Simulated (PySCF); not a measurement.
Someone meant to run CASSCF(2,4)/6-31G* in PySCF on H₇Si₃, charge +1, singlet, at a GFN2-xTB geometry (a state made from the parent by changing its charge).

PySCF was given this input:
```python
from pyscf import gto, scf, mcscf
import numpy

mol = gto.Mole()
mol.atom = '''
    Si    1.989652    0.486910   -0.284262
    Si    0.026378   -0.829056   -0.198338
    Si   -1.953330    0.310562    0.471202
    H     3.426378    0.234465   -0.095968
    H     2.006874    1.918073   -0.611303
    H     0.075318   -1.358542   -1.575963
    H     0.507266   -1.933027    0.656961
    H    -3.044697   -0.656169    0.461430
    H    -2.160630    1.397302   -0.484503
    H    -1.688316    0.840077    1.808915
'''
mol.basis = '6-31g*'
mol.charge = 1
mol.spin = 0
mol.verbose = 4
mol.build()

mf = scf.RHF(mol)
mf.kernel()
mc = mcscf.CASSCF(mf, 2, 4)
mc.fix_spin_(ss=0.0)
mc.kernel()
occ = numpy.linalg.eigvalsh(mc.fcisolver.make_rdm1(mc.ci, mc.ncas, mc.nelecas))[::-1]
ss = mc.fcisolver.spin_square(mc.ci, mc.ncas, mc.nelecas)[0]
print('natural occupations', occ.round(4), ' <S^2>', round(ss, 4))
```

What the program printed (banner, timings and long lists left out):

```
PySCF version 2.14.0

[INPUT] verbose = 4
[INPUT] num. atoms = 10
[INPUT] num. electrons = 48
[INPUT] charge = 1
[INPUT] spin (= nelec alpha-beta = 2S) = 0
[INPUT] symmetry False subgroup None
[INPUT] Mole.unit = angstrom
[INPUT] Symbol           X                Y                Z      unit          X                Y                Z       unit  Magmom
[...]
nuclear repulsion = 180.347821944586
number of shells = 38
number of NR pGTOs = 181
number of NR cGTOs = 68
basis = 6-31g*
ecp = {}

******** <class 'pyscf.scf.hf.RHF'> ********
method = RHF
initial guess = minao
damping factor = 0
level_shift factor = 0
DIIS = <class 'pyscf.scf.diis.CDIIS'>
diis_start_cycle = 1
diis_space = 8
diis_damp = 0
SCF conv_tol = 1e-09
SCF conv_tol_grad = None
SCF max_cycles = 50
direct_scf = True
direct_scf_tol = 1e-13
Set gradient conv threshold to 3.16228e-05
Initial guess from minao.
init E= -870.319662894167
[...]
cycle= 1 E= -870.43027954709  delta_E= -0.111  |g|= 0.369  |ddm|=  2.4
[...]
cycle= 2 E= -870.50363650492  delta_E= -0.0734  |g|= 0.0862  |ddm|= 0.713
[...]
cycle= 3 E= -870.508253537931  delta_E= -0.00462  |g|= 0.0259  |ddm|= 0.161
[...]
cycle= 4 E= -870.508790045866  delta_E= -0.000537  |g|= 0.00478  |ddm|= 0.0665
[...]
cycle= 5 E= -870.508815200562  delta_E= -2.52e-05  |g|= 0.00124  |ddm|= 0.0145
[...]
cycle= 6 E= -870.508817199117  delta_E= -2e-06  |g|= 0.000325  |ddm|= 0.00429
[...]
cycle= 7 E= -870.508817359013  delta_E= -1.6e-07  |g|= 7.62e-05  |ddm|= 0.00134
[...]
cycle= 8 E= -870.50881736814  delta_E= -9.13e-09  |g|= 2.38e-05  |ddm|= 0.00029
[...]
cycle= 9 E= -870.50881736921  delta_E= -1.07e-09  |g|= 7.52e-06  |ddm|= 9.07e-05
[...]
cycle= 10 E= -870.508817369322  delta_E= -1.12e-10  |g|= 2.52e-06  |ddm|= 2.77e-05
[...]
Extra cycle  E= -870.508817369333  delta_E= -1.18e-11  |g|= 1.4e-06  |ddm|= 5.65e-06
converged SCF energy = -870.508817369333

******** <class 'pyscf.mcscf.mc1step.CASSCF'> ********
CAS (2e+2e, 2o), ncore = 22, nvir = 44
max_cycle_macro = 50
max_cycle_micro = 4
conv_tol = 1e-07
conv_tol_grad = None
orbital rotation max_stepsize = 0.02
orbital rotation threshold for CI restart = 0.01
augmented hessian ah_max_cycle = 30
augmented hessian ah_conv_tol = 1e-12
augmented hessian ah_linear dependence = 1e-14
augmented hessian ah_level shift = 1e-08
augmented hessian ah_start_tol = 2.5
augmented hessian ah_start_cycle = 3
augmented hessian ah_grad_trust_region = 3
kf_trust_region = 3
kf_interval = 4
ci_response_space = 4
ci_grad_trust_region = 3
with_dep4 0
natorb = False
canonicalization = True
sorting_mo_energy = False
ao2mo_level = 2
internal_rotation = False
******** <class 'pyscf.fci.addons.SpinPenaltyFCISolver'> ********
max. cycles = 50
conv_tol = 1e-08
davidson only = True
linear dependence = 1e-12
level shift = 0.001
max iter space = 12
nroots = 1
pspace_size = 400
spin = None
CASCI E = -870.508817369330  S^2 = 0.0000000
Set conv_tol_grad to 0.000316228
macro iter   1 (  1 JK    1 micro), CASSCF E = -870.508817369330  dE =  0.00000000e+00  S^2 = 0.0000000
               |grad[o]|=1.4e-06  |grad[c]|=3.46e-14  |ddm|=    0  |maxRot[o]|=    0
1-step CASSCF converged in   1 macro (  1 JK   1 micro) steps
CASSCF canonicalization
Density matrix diagonal elements [2. 2.]
CASSCF energy = -870.508817369330
CASCI E = -870.508817369330  E(CI) = -3.93185918473989  S^2 = 0.0000000
natural occupations [2. 2.]  <S^2> 0.0
```

**Question.** What went wrong, and how is it mended?

**Answer.** The numbers of orbitals and electrons are swapped; PySCF takes orbitals first. The run ends without an error, but with the wrong result: -870.50882 Eh against -870.52819 Eh for the correct input (12.16 kcal/mol). Mend: CASSCF(mf, 4, 2).
```diff
 mf.kernel()
-mc = mcscf.CASSCF(mf, 2, 4)
+mc = mcscf.CASSCF(mf, 4, 2)
 mc.fix_spin_(ss=0.0)
```
